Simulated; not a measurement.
Program: an electronic-structure code. Geometries: PBE0-D4/def2-TZVP. ΔE: electronic, gas phase. CCSD(T)/CBS adds triple-zeta CCSD(T) − MP2 to the extrapolated MP2 energy (def2 sets, frozen cores). DFT in def2-TZVPP. def2 core potentials past Kr. For Sn outer-core shells are correlated without core-valence functions, which leaves a few kJ/mol of doubt a bond. One conformer a species, not always the lowest.

Consider the redistribution: `[CH3][Al]1[CH2]C[SiH2]1` + `B[CH2][SnH2][Cl]` → `[Cl][Al]1[CH2]C[SiH2]1` + `B[CH2][SnH2][CH3]`.

```csv
level,ΔE (kJ/mol)
PBE0-D4,-61.7
PBE,-61.3
HF/def2-TZVPP,-55.4
SCS-MP2/def2-TZVPP,-69.7
CCSD/def2-TZVPP,-68.6
CCSD(T)/def2-TZVPP,-70.3
SCS-MP2/def2-QZVPP,-67.2
MP2/CBS(def2),-69.7
```

Q: What does CCSD(T)/CBS give? (Estimate.)

A: The calculation gave: -66.7 kJ/mol. The listed levels differ from it by 5.0, 5.4, 11.3, -3.0, -1.9, -3.6, -0.5, -3.0 kJ/mol.

Largest T1 diagnostic among the species: 0.012.

In def2-TZVPP, CCSD(T) changes the Hartree–Fock value by −14.9 kJ/mol (the triples alone add −1.7 kJ/mol) and MP2 changes it by −18.0 kJ/mol.

CCSD(T)/CBS has its own doubt, a few kJ/mol and more with outer-core shells, so smaller differences from it don't rank the levels.

Wall-clock times of runs on species here (10 to 14 atoms): PBE0-D4/def2-TZVPP single point (4 runs), 2.3 to 4.5 s each; CCSD(T)/def2-TZVPP single point (4 runs), 43 s to 13 min each. They ran on 4 threads of Arm Neoverse V1 or Intel Xeon 6975P-C. The hosts were shared, so the times are rough. The program was a development build.
